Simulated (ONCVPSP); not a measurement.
# Building the ONCV potential for Hf (PBEsol, scalar-relativistic).

ONCVPSP 4.0.1 was run on this input:

```
# ATOM AND REFERENCE CONFIGURATION
# atsym  z   nc   nv     iexc    psfile
  Hf 72.00   10    4  -116133      upf
#
#   n    l    f
    1    0    2.00
    2    0    2.00
    2    1    6.00
    3    0    2.00
    3    1    6.00
    3    2   10.00
    4    0    2.00
    4    1    6.00
    4    2   10.00
    4    3   14.00
    5    0    2.00
    5    1    6.00
    5    2    2.00
    6    0    2.00
#
# PSEUDOPOTENTIAL AND OPTIMIZATION
# lmax
    2
#
#   l,   rc,      ep,       ncon, nbas, qcut
    0    1.70    0.00    4    7    6.10
    1    1.80    0.00    4    8    8.60
    2    3.10    0.00    4    9    4.00
#
# LOCAL POTENTIAL
# lloc, lpopt,  rc(5),   dvloc0
    4    3    1.15    6.00
#
# VANDERBILT-KLEINMAN-BYLANDER PROJECTORs
# l, nproj, debl
    0    3    2.70
    1    1    3.60
    2    2    3.30
#
# MODEL CORE CHARGE
# icmod, fcfact, rcfact
    0    0.00    0.00
#
# LOG DERIVATIVE ANALYSIS
# epsh1, epsh2, depsh
   -4.00    5.00    0.02
#
# OUTPUT GRID
# rlmax, drl
    6.00    0.01
#
# TEST CONFIGURATIONS
# ncnf
    4
# nvcnf
#   n    l    f
    4
    5    0    2.00
    5    1    6.00
    5    2    2.00
    6    0    1.00
#
    4
    5    0    2.00
    5    1    6.00
    5    2    2.00
    6    0    0.00
#
    4
    5    0    2.00
    5    1    6.00
    5    2    1.00
    6    0    0.00
#
    5
    5    0    2.00
    5    1    6.00
    5    2    1.00
    6    0    2.00
    6    1    1.00
#
```

Command:

```bash
oncvpsp.x < Hf.dat > Hf.out
```

Output (shortened: citation, most of the input echo, consistency checks and plot data are left out):

```
ONCVPSP  (Optimized Norm-Conservinng Vanderbilt PSeudopotential)
scalar-relativistic version 4.0.1

#   n    l    f        energy (Ha)
    1    0    2.00    -2.3983972E+03
    2    0    2.00    -4.1018111E+02
    2    1    6.00    -3.6018756E+02
    3    0    2.00    -9.3452265E+01
    3    1    6.00    -7.8519957E+01
    3    2   10.00    -6.0845255E+01
    4    0    2.00    -1.8815769E+01
    4    1    6.00    -1.3916936E+01
    4    2   10.00    -7.5891446E+00
    4    3   14.00    -6.1959107E-01
    5    0    2.00    -2.4637216E+00
    5    1    6.00    -1.3078983E+00
    5    2    2.00    -9.9752009E-02
    6    0    2.00    -1.8856159E-01

Reference configufation results
  iterations    33
  all-electron total energy (Ha)   -1.50736617D+04

Begin loop to  construct optimized pseudo wave functions
and semi-local pseudopoentials for all angular momenta

   Wellstate for l =  0  n =  8
     eigenvalue =   2.5114
     asymptotic potential =   3.0114
     half-point radius =  3.9988

Calculating optimized projector #   1

 for l=   0

    Fraction of norm inside rc  0.922313
    Optimizing pswf for qcut=   6.11 a_B^-1,  ecut=  18.65 Ha
    Residual kinetic energy error=  1.60D-04 Ha

    Energy error per electron        Cutoff
         Ha          eV             Ha
         0.01000     0.27211       12.30
         0.00100     0.02721       16.01
         0.00010     0.00272       22.97
         0.00001     0.00027       44.23

Calculating optimized projector #   2

 for l=   0

    Fraction of norm inside rc  0.047213
    Optimizing pswf for qcut=   6.11 a_B^-1,  ecut=  18.65 Ha
    Residual kinetic energy error=  9.30D-05 Ha

    Energy error per electron        Cutoff
         Ha          eV             Ha
         0.01000     0.27211        9.17
         0.00100     0.02721       14.72
         0.00010     0.00272       18.76
         0.00001     0.00027       42.84

Calculating optimized projector #   3

 for l=   0

    Fraction of norm inside rc  0.080315
    Optimizing pswf for qcut=   6.11 a_B^-1,  ecut=  18.65 Ha
    Residual kinetic energy error=  7.87D-04 Ha

    Energy error per electron        Cutoff
         Ha          eV             Ha
         0.01000     0.27211       13.45
         0.00100     0.02721       18.20
         0.00010     0.00272       30.74
         0.00001     0.00027       55.01

Calculating optimized projector #   1

 for l=   1

    Fraction of norm inside rc  0.843441
    Optimizing pswf for qcut=   8.60 a_B^-1,  ecut=  36.97 Ha
    Residual kinetic energy error=  4.76D-08 Ha

    Energy error per electron        Cutoff
         Ha          eV             Ha
         0.01000     0.27211       13.24
         0.00100     0.02721       21.27
         0.00010     0.00272       26.31
         0.00001     0.00027       30.04

   Wellstate for l =  2  n =  9
     eigenvalue =   3.2002
     asymptotic potential =   3.7002
     half-point radius =  5.5386

Calculating optimized projector #   1

 for l=   2

    Fraction of norm inside rc  0.749839
    Optimizing pswf for qcut=   4.00 a_B^-1,  ecut=   8.02 Ha
    Residual kinetic energy error=  1.11D-04 Ha

    Energy error per electron        Cutoff
         Ha          eV             Ha
         0.01000     0.27211        5.39
         0.00100     0.02721        6.80
         0.00010     0.00272        8.40
         0.00001     0.00027       29.28

Calculating optimized projector #   2

 for l=   2

    Fraction of norm inside rc  0.163088
    Optimizing pswf for qcut=   4.00 a_B^-1,  ecut=   8.02 Ha
    Residual kinetic energy error=  1.07D-02 Ha

    Energy error per electron        Cutoff
         Ha          eV             Ha
         0.01000     0.27211        8.19
         0.00100     0.02721       27.94
         0.00010     0.00272       41.16
         0.00001     0.00027       52.20

Construct Vanderbilt / Kleinmman-Bylander projectors

B matrix Hermiticity error, ll=   0
   1   2    2.5982E-04
   1   3    6.4276E-04
   2   3   -1.1981E-04

  Orthonormal projector coefficients  1.5770E+01  4.4053E+00  1.2339E+00

B matrix Hermiticity error, ll=   2
   1   2   -1.3975E-04

  Orthonormal projector coefficients  3.7359E+00 -9.3331E-01

Pseudoatom total energy  -49.007878

Diagnostic tests using Vanderbilt-Kleinman-Bylander pseudopotentials
  1 or more projectors used as specified by nproj input data

   l    rcore       rmatch      e in        delta e   norm test  slope test

   0   1.7078413   1.7596950  -2.4637216   0.0000020   1.0001922   1.0001890
   0   1.7078413   1.7596950  -0.1885616   0.0000038   1.0000451   1.0000378
   0   1.7078413   1.7596950   2.5114384   0.0000753   1.0003432   1.0003432

   1   1.8023093   1.8570313  -1.3078983  -0.0000039   0.9999957   1.0000044

   2   3.1063156   3.2006300  -0.0997520  -0.0000005   0.9999976   0.9999980
   2   3.1063156   3.2006300   3.2002480   0.0000337   1.0000186   1.0000186

 Testing for bound ghosts
   n   l    E NL Schr. Eq   E Basis Diag.   E Cutoff

   1   0       -2.463720       -2.463714     90.54
   2   0       -0.188558       -0.121677     90.54

   2   1       -1.307902       -1.307856     68.75

   3   2       -0.099753       -0.099352     45.95

 Testing for highly-localized positive-energy ghosts
       l    <radius>/rc     E Basis Diag.   E Cutoff

       0        0.586762       18.037234     90.54  WARNING - GHOST(+)

Test configuration 0

   n   l     f        eae           eps        diff
   1   0  2.0000-2398.39720691
   2   0  2.0000 -410.18110614
   2   1  6.0000 -360.18756294
   3   0  2.0000  -93.45226497
   3   1  6.0000  -78.51995669
   3   2 10.0000  -60.84525458
   4   0  2.0000  -18.81576898
   4   1  6.0000  -13.91693594
   4   2 10.0000   -7.58914458
   4   3 14.0000   -0.61959107
   5   0  2.0000   -2.46372161   -2.46371964    1.96D-06
   5   1  6.0000   -1.30789827   -1.30790215   -3.88D-06
   5   2  2.0000   -0.09975201   -0.09975250   -4.95D-07
   6   0  2.0000   -0.18856159   -0.18855775    3.84D-06

    Total energies and differences
      AE_ref= -1.50736617D+04  AE_tst= -1.50736617D+04  dif=  0.00D+00
      PS_ref= -4.90078784D+01  PS_tst= -4.90078784D+01  dif=  2.13D-14
      PSP excitation error= -2.13D-14

Test configuration 1

   n   l     f        eae           eps        diff
   1   0  2.0000-2398.65458999
   2   0  2.0000 -410.43690536
   2   1  6.0000 -360.44342818
   3   0  2.0000  -93.70801255
   3   1  6.0000  -78.77570859
   3   2 10.0000  -61.10092835
   4   0  2.0000  -19.07156123
   4   1  6.0000  -14.17270691
   4   2 10.0000   -7.84482118
   4   3 14.0000   -0.87514208
   5   0  2.0000   -2.71923942   -2.72270755   -3.47D-03
   5   1  6.0000   -1.56379413   -1.56631854   -2.52D-03
   5   2  2.0000   -0.33990324   -0.34071897   -8.16D-04
   6   0  1.0000   -0.40451831   -0.40450047    1.78D-05

    Total energies and differences
      AE_ref= -1.50736617D+04  AE_tst= -1.50733674D+04  dif=  2.94D-01
      PS_ref= -4.90078784D+01  PS_tst= -4.87134848D+01  dif=  2.94D-01
      PSP excitation error= -6.90D-05

Test configuration 2

   n   l     f        eae           eps        diff
   1   0  2.0000-2398.95594045
   2   0  2.0000 -410.73604171
   2   1  6.0000 -360.74267245
   3   0  2.0000  -94.00663328
   3   1  6.0000  -79.07433985
   3   2 10.0000  -61.39951363
   4   0  2.0000  -19.37032876
   4   1  6.0000  -14.47149218
   4   2 10.0000   -8.14353910
   4   3 14.0000   -1.17359152
   5   0  2.0000   -3.01755894   -3.02676000   -9.20D-03
   5   1  6.0000   -1.86120774   -1.86805236   -6.84D-03
   5   2  2.0000   -0.61348959   -0.61541259   -1.92D-03

    Total energies and differences
      AE_ref= -1.50736617D+04  AE_tst= -1.50728469D+04  dif=  8.15D-01
      PS_ref= -4.90078784D+01  PS_tst= -4.81927322D+01  dif=  8.15D-01
      PSP excitation error= -3.31D-04

Test configuration 3

psatom: WARNING lschvkbb convergence error n,l,iter=   3   2   4
ea(ii),et,emin,emax -1.088421E-01 -1.197263E-01 -1.197263E-01 -1.197263E-01
run_config: WARNING for fully non-local PS atom, stg. 1
 WARNING no output for configuration 4

Test configuration 4

   n   l     f        eae           eps        diff
   1   0  2.0000-2398.52130940
   2   0  2.0000 -410.30806330
   2   1  6.0000 -360.31441666
   3   0  2.0000  -93.57778185
   3   1  6.0000  -78.64547673
   3   2 10.0000  -60.97114665
   4   0  2.0000  -18.94172996
   4   1  6.0000  -14.04313196
   4   2 10.0000   -7.71576777
   4   3 14.0000   -0.74616904
   5   0  2.0000   -2.59063694   -2.58438233    6.25D-03
   5   1  6.0000   -1.42872897   -1.42377085    4.96D-03
   5   2  1.0000   -0.18395905   -0.17892445    5.03D-03
   6   0  2.0000   -0.24179738   -0.24098790    8.09D-04
   6   1  1.0000   -0.08385230   -0.08494941   -1.10D-03

    Total energies and differences
      AE_ref= -1.50736617D+04  AE_tst= -1.50735879D+04  dif=  7.38D-02
      PS_ref= -4.90078784D+01  PS_tst= -4.89373114D+01  dif=  7.06D-02
      PSP excitation error=  3.22D-03
```

The run took about 4.7 s on one core of a shared server CPU.
